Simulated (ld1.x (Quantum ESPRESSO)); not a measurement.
Building the TM semilocal potential for Ta (PW91, scalar-relativistic).

The input file (ld1.x (Quantum ESPRESSO) 7.5):

```
&input
   title='Ta', zed=73., rel=1, dft='PW91', iswitch=3,
   config='[Xe] 4f14 5d4 6s1 6p0',
   nld=3, rlderiv=2.75, eminld=-7.0, emaxld=5.0, deld=0.02
 /
 &inputp
   pseudotype=1, tm=.true., lloc=2,
   nlcc=.true., rcore=0.55,
   file_pseudopw='Ta.pp', file_wfcaegen='ae.wfc', file_wfcncgen='nc.wfc'
 /
3
5S  1  0   2.00   0.00  1.15  1.15  0.0
5P  2  1   6.00   0.00  1.25  1.25  0.0
5D  3  2   4.00   0.00  2.55  2.55  0.0
 &test
   configts(1)='5s2 5p6 5d4 6s1 6p0'
 /
```

Command:

```bash
ld1.x < Ta.in > Ta.out
```

Output (shortened: banner, matrices, multipoles, cross overlaps and the repeated all-electron block are left out):

```
Program LD1 v.7.5
     --------------------------- All-electron run ----------------------------

     Ta
     scalar relativistic calculation

     atomic number is 73.00
     dft =PW91   lsd =0 sic =0 latt =0  beta=0.20 tr2=1.0E-14
     Exchange-correlation= PW91
                           (   1   4   2   2   0   0   0)
     mesh =1273 r(mesh) = 100.43799 a.u. xmin = -7.00 dx = 0.01250
     1 Ry =  13.60569312 eV, c = 137.03599908

     n l     nl                  e(Ry)          e(Ha)          e(eV)
     1 0     1S 1( 2.00)     -4952.0668     -2476.0334    -67376.3013
     2 0     2S 1( 2.00)      -850.7126      -425.3563    -11574.5343
     2 1     2P 1( 6.00)      -745.4627      -372.7314    -10142.5371
     3 0     3S 1( 2.00)      -194.7865       -97.3932     -2650.2053
     3 1     3P 1( 6.00)      -163.4878       -81.7439     -2224.3654
     4 0     4S 1( 2.00)       -39.6119       -19.8059      -538.9469
     4 1     4P 1( 6.00)       -29.3458       -14.6729      -399.2694
     3 2     3D 1(10.00)      -126.9791       -63.4896     -1727.6388
     5 0     5S 1( 2.00)        -5.2462        -2.6231       -71.3783
     5 1     5P 1( 6.00)        -2.7847        -1.3923       -37.8877
     4 2     4D 1(10.00)       -16.2095        -8.1048      -220.5418
     4 3     4F 1(14.00)        -1.6955        -0.8477       -23.0682
     5 2     5D 1( 4.00)        -0.1980        -0.0990        -2.6945
     6 0     6S 1( 1.00)        -0.3685        -0.1843        -5.0140
     6 1     6P 1( 0.00)        -0.0925        -0.0462        -1.2581

     final scf error:  3.4E-15 reached in  31 iterations

     Etot =  -31212.171035 Ry,  -15606.085518 Ha, -424663.220810 eV

     Ekin =   34299.256315 Ry,   17149.628157 Ha,  466665.155763 eV
     Encl =  -77096.469783 Ry,  -38548.234891 Ha,-1048950.908728 eV
     Eh   =   12218.586620 Ry,    6109.293310 Ha,  166242.339952 eV
     Exc  =    -633.544188 Ry,    -316.772094 Ha,   -8619.807798 eV

     normalization and overlap integrals

     s(1S/1S) =  1.000000  <r> =   0.0187  <r2> =    0.0005  r(max) =   0.0116
     s(2S/2S) =  1.000000  <r> =   0.0789  <r2> =    0.0074  r(max) =   0.0670
     s(2P/2P) =  1.000000  <r> =   0.0706  <r2> =    0.0061  r(max) =   0.0549
     s(3S/3S) =  1.000000  <r> =   0.2048  <r2> =    0.0479  r(max) =   0.1891
     s(3P/3P) =  1.000000  <r> =   0.2049  <r2> =    0.0487  r(max) =   0.1868
     s(4S/4S) =  1.000000  <r> =   0.4587  <r2> =    0.2376  r(max) =   0.4262
     s(4P/4P) =  1.000000  <r> =   0.4877  <r2> =    0.2706  r(max) =   0.4480
     s(3D/3D) =  1.000000  <r> =   0.1856  <r2> =    0.0404  r(max) =   0.1510
     s(5S/5S) =  1.000000  <r> =   1.1016  <r2> =    1.3655  r(max) =   0.9847
     s(5P/5P) =  1.000000  <r> =   1.2996  <r2> =    1.9214  r(max) =   1.1298
     s(4D/4D) =  1.000000  <r> =   0.5230  <r2> =    0.3172  r(max) =   0.4593
     s(4F/4F) =  1.000000  <r> =   0.6401  <r2> =    0.5228  r(max) =   0.4424
     s(5D/5D) =  1.000000  <r> =   2.4004  <r2> =    7.3002  r(max) =   1.6234
     s(6S/6S) =  1.000000  <r> =   3.3888  <r2> =   13.1744  r(max) =   2.8138
     s(6P/6P) =  1.000000  <r> =   5.3068  <r2> =   33.0876  r(max) =   4.0432

     ------------------------ End of All-electron run ------------------------

     --------------------- Generating NC pseudopotential ---------------------

      Generating local pot.: lloc=2, matching radius rcloc =   2.5500

      Computing core charge for nlcc:

       r > 0.55 : true rho core
       r < 0.55 : rho core = a sin(br)/r    a= 156.33  b=   4.36

      Integrated core pseudo-charge :  34.97

      Wfc   5S  rcut= 1.144  Using Troullier-Martins method

      Wfc   5P  rcut= 1.264  Using Troullier-Martins method

     ------------------- End of pseudopotential generation -------------------

     Computing logarithmic derivative in   2.76160
     Computing logarithmic derivative in   2.76160
     Computing the partial wave expansion
     R is outside the sphere for l=    0 j= 0.00
     R is outside the sphere for l=    1 j= 0.00
       no projector for channel:   2

     ---------------------- Testing the pseudopotential ----------------------

     Ta
     scalar relativistic calculation

     atomic number is 73.00   valence charge is 13.00
     dft =PW91   lsd =0 sic =0 latt =0  beta=0.20 tr2=1.0E-14
     mesh =1273 r(mesh) = 100.43799 xmin = -7.00 dx = 0.01250

     n l     nl             e AE (Ry)        e PS (Ry)    De AE-PS (Ry)
     1 0     5S   1( 2.00)       -5.24621       -5.24629        0.00009
     2 1     5P   1( 6.00)       -2.78470       -2.78474        0.00004
     3 2     5D   1( 4.00)       -0.19805       -0.19805        0.00000
     2 0     6S   1( 1.00)       -0.36852       -0.37332        0.00480
     3 1     6P   1( 0.00)       -0.09247       -0.09304        0.00057

     eps = 2.8E-15  iter = 16

     Etot =  -31212.171035 Ry,  -15606.085518 Ha, -424663.220810 eV
     Etotps =  -252.185828 Ry,    -126.092914 Ha,   -3431.162982 eV

     Ekin =      36.238552 Ry,      18.119276 Ha,     493.050611 eV
     Encl =    -222.537047 Ry,    -111.268523 Ha,   -3027.770769 eV
     Ehrt =      91.045372 Ry,      45.522686 Ha,    1238.735395 eV
     Ecxc =    -153.955174 Ry,     -76.977587 Ha,   -2094.666853 eV
     (Ecc =    -135.320895 Ry,     -67.660447 Ha,   -1841.134568 eV)
     Epseu=      -2.977531 Ry,      -1.488765 Ha,     -40.511367 eV

     ---------------------- End of pseudopotential test ----------------------
```

ld1.x takes every shell without a wave as core, so the model core holds the 6s electrons as well and exchange and correlation see them twice. This cancels in the reference configuration, but the file is broken for other ones, and its errors say nothing about a proper core correction.

Generation and configuration tests took about 2.4 s on one core of a shared server CPU.
